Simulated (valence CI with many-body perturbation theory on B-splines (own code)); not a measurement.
Results of a calculation; reference values are marked as such.
## Mt⁵⁺: what the settings do

Level of theory: valence CI with perturbative core correlation (CI+MBPT): four valence electrons over a frozen Dirac-Fock core [Rn] 5f14, a basis of 6 s, 6 p, 5 d, 5 f, 1 g functions for each j, with the one-electron correlation potential Σ1 (screened to all orders), the two-electron term Σ2, the three-electron term Σ3, Breit, model QED; selected single and double excitations, second order for the rest, scaled by the run's own slope (own B-spline code, finite nucleus).

No measured levels were compared; by estimate terms of the open shell hold to 2 to 4 % of their energy, and close levels can change places; different configurations can be misplaced against each other by 1,000 to 8,000 cm⁻¹. Only levels of the ground parity were solved; by the run's estimate the other parity begins above the list, which can be wrong where configurations are misplaced. The start configuration was taken from a lighter ion of the sequence.

The reference run has the lowest level (6d3/2^4) J=0 and an ionisation energy of 67.0438 eV. Its largest variational space holds 10000 state functions.

Levels are named by their leading jj configuration (3d3/2^4 stands for four electrons in 3d with j = 3/2), which in mixed levels can hold well under half, so a name can repeat and another be missing. Letters in brackets count levels of one name in rising energy.

Changed runs:
A. Breit term on → off; QED terms on → off
B. scale of Σ2 1 → 1.2
C. highest l with Σ1, explicit Σ2 and valence Breit (higher l get mean screening factors) 3 → 0
D. start configuration 6d4 → 6d5 (bad on purpose)

Excitation energies of the reference run in cm⁻¹, and shifts in cm⁻¹:

| Level | Reference | A | B | C |
| --- | --- | --- | --- | --- |
| (6d3/2^3 6d5/2) J=1 | 15964 | +215 | +27 | -1837 |
| (6d3/2^3 6d5/2) J=2 | 24520 | +268 | +61 | -2499 |
| (6d3/2^3 6d5/2) J=4 | 27124 | +237 | +112 | -2288 |
| (6d3/2^3 6d5/2) J=3 | 28462 | +272 | +91 | -2597 |
| (6d3/2^2 6d5/2^2) J=0 | 39605 | +388 | +270 | -5090 |
| (6d3/2^2 6d5/2^2) J=2 [a] | 41528 | +279 | +269 |  |
| (6d3/2^2 6d5/2^2) J=4 [a] | 42749 | +445 | +158 | -4154 |
| (6d3/2^2 6d5/2^2) J=3 [a] | 44108 | +397 | +157 | -4393 |
| (6d3/2^2 6d5/2^2) J=1 | 44160 | -274 | +578 |  |
| (6d3/2^3 7s) J=2 | 48254 | -353 | +643 |  |
| (6d3/2^2 6d5/2^2) J=5 | 48442 | +442 | +172 | -4258 |
| (6d3/2^3 7s) J=1 | 50430 | -325 | +789 |  |
| Ionisation energy (eV) | 67.0438 | +0.0122 | +0.1757 | -0.3918 |

A blank means that the level has no clear partner in that run.

Run D: It gave no result: the electrons of core and valence do not add up to the charge. The program said: "core and valence hold 105 electrons, the ion has 104".

Run times: 4 of the runs behind this needed 54 to 87 s of wall time each, on one thread of Arm Neoverse V1. The hosts were shared with other jobs, which can slow a run.
